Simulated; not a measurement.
Reaction (formal exchange of groups at the Sn–O bond): `C[N](C)[Sn][OH]` + `C=CC(F)F` → `C[N](C)[Sn][F]` + `C=CC(O)F`

Program: an electronic-structure code. Geometries: PBE0-D4/def2-TZVP. ΔE: electronic, gas phase. CBS: MP2 limit from def2 TZ/QZ plus the TZ coupled-cluster correction, frozen cores. DFT in def2-TZVPP. B3LYP here is the variant with VWN-RPA as its local correlation; programs differ in this. Elements past krypton have def2 core potentials. For Sn outer-core shells are correlated without core-valence functions, which leaves a few kJ/mol of doubt a bond. Each species was taken in one conformer, which may not be the lowest.

`C[N](C)[Sn][OH]`:

Cartesian coordinates in Å:
```
C -0.408 0.421 -0.927
N 0.084 -0.036 0.342
C 0.136 1.019 1.321
Sn 0.692 -1.910 0.863
O 0.474 -2.810 -0.892
H -1.404 0.878 -0.831
H 0.252 1.178 -1.377
H -0.501 -0.402 -1.639
H 0.802 1.837 1.009
H 0.507 0.641 2.280
H -0.856 1.459 1.500
H 0.223 -2.275 -1.648
```

`C=CC(F)F`:

Cartesian coordinates in Å:
```
C 0.505 0.719 -1.083
C 0.581 0.030 0.042
C -0.596 -0.579 0.724
F -1.761 -0.210 0.140
F -0.640 -0.165 2.022
H -0.445 0.887 -1.576
H 1.391 1.138 -1.543
H 1.529 -0.146 0.541
H -0.563 -1.675 0.735
```

`C[N](C)[Sn][F]`:

Z-matrix (Å, degrees):
```
C
N 1 1.441
H 1 1.099 2 111.2
H 1 1.090 2 110.2 3 -120.4
H 1 1.099 2 111.2 3 119.3
C 2 1.439 1 113.5 3 -59.7
Sn 2 2.018 1 125.3 3 120.3
H 6 1.095 2 110.9 1 180.0
H 6 1.099 2 111.7 1 -60.0
H 6 1.099 2 111.7 1 60.0
F 7 1.957 2 93.6 1 0.0
```

`C=CC(O)F`:

```xyz
10

C    -0.558   -1.336   -0.217
C    -0.182   -0.166   -0.709
C     0.166    1.021    0.135
O     0.451    0.735    1.443
F     1.256    1.644   -0.465
H    -0.804   -2.166   -0.867
H    -0.649   -1.498    0.852
H    -0.120    0.001   -1.780
H    -0.640    1.762    0.147
H     1.079    0.003    1.462
```

```json
{"level": "PBE-D4", "ΔE (kJ/mol)": "-59.1", "difference from CCSD(T)/CBS": "-1.2"}
{"level": "r2SCAN-D4", "ΔE (kJ/mol)": "-59.1", "difference from CCSD(T)/CBS": "-1.2"}
{"level": "PBE0-D4", "ΔE (kJ/mol)": "-58.6", "difference from CCSD(T)/CBS": "-0.7"}
{"level": "B3LYP-D4", "ΔE (kJ/mol)": "-58.5", "difference from CCSD(T)/CBS": "-0.6"}
{"level": "ωB97X-V", "ΔE (kJ/mol)": "-59.1", "difference from CCSD(T)/CBS": "-1.2"}
{"level": "ωB97M-V", "ΔE (kJ/mol)": "-58.2", "difference from CCSD(T)/CBS": "-0.3"}
{"level": "B2PLYP", "ΔE (kJ/mol)": "-57.6", "difference from CCSD(T)/CBS": "0.3"}
{"level": "PBE", "ΔE (kJ/mol)": "-59.4", "difference from CCSD(T)/CBS": "-1.5"}
{"level": "r2SCAN", "ΔE (kJ/mol)": "-59.3", "difference from CCSD(T)/CBS": "-1.4"}
{"level": "PBE0", "ΔE (kJ/mol)": "-59.0", "difference from CCSD(T)/CBS": "-1.1"}
{"level": "B3LYP", "ΔE (kJ/mol)": "-58.9", "difference from CCSD(T)/CBS": "-1.0"}
{"level": "HF/def2-TZVPP", "ΔE (kJ/mol)": "-55.0", "difference from CCSD(T)/CBS": "2.9"}
{"level": "MP2/def2-TZVPP", "ΔE (kJ/mol)": "-55.1", "difference from CCSD(T)/CBS": "2.8"}
{"level": "SCS-MP2/def2-TZVPP", "ΔE (kJ/mol)": "-54.7", "difference from CCSD(T)/CBS": "3.2"}
{"level": "CCSD/def2-TZVPP", "ΔE (kJ/mol)": "-54.3", "difference from CCSD(T)/CBS": "3.6"}
{"level": "CCSD(T)/def2-TZVPP", "ΔE (kJ/mol)": "-54.3", "difference from CCSD(T)/CBS": "3.6"}
{"level": "HF/def2-QZVPP", "ΔE (kJ/mol)": "-56.3", "difference from CCSD(T)/CBS": "1.6"}
{"level": "MP2/def2-QZVPP", "ΔE (kJ/mol)": "-57.6", "difference from CCSD(T)/CBS": "0.3"}
{"level": "SCS-MP2/def2-QZVPP", "ΔE (kJ/mol)": "-57.1", "difference from CCSD(T)/CBS": "0.8"}
{"level": "HF/CBS(def2)", "ΔE (kJ/mol)": "-56.5", "difference from CCSD(T)/CBS": "1.4"}
{"level": "MP2/CBS(def2)", "ΔE (kJ/mol)": "-58.7", "difference from CCSD(T)/CBS": "-0.8"}
{"level": "CCSD/CBS(def2)", "ΔE (kJ/mol)": "-57.9", "difference from CCSD(T)/CBS": "0.0"}
{"level": "CCSD(T)/CBS", "ΔE (kJ/mol)": "-57.9", "difference from CCSD(T)/CBS": "0"}
```

Largest T1 diagnostic among the species: 0.017.

CCSD(T)/CBS has its own doubt, a few kJ/mol and more with outer-core shells, so smaller differences from it don't rank the levels.

Wall-clock times of runs on species here (9 to 12 atoms): PBE-D4/def2-TZVPP single point (4 runs), 1.7 to 3.7 s each; B3LYP-D4/def2-TZVPP single point (4 runs), 2.7 to 7 s each; wB97X-V/def2-TZVPP single point (4 runs), 4.7 to 12 s each; wB97M-V/def2-TZVPP single point (4 runs), 7 to 17 s each; PBE0-D4/def2-TZVP relaxation (4 runs), 18 to 51 s each; CCSD(T)/def2-TZVPP single point (4 runs), 76 s to 8.4 min each. They ran on 2 to 4 threads of Arm Neoverse V1 or Arm Neoverse V2 (where recorded). Some hosts were shared, so the times are rough. The program was a development build.
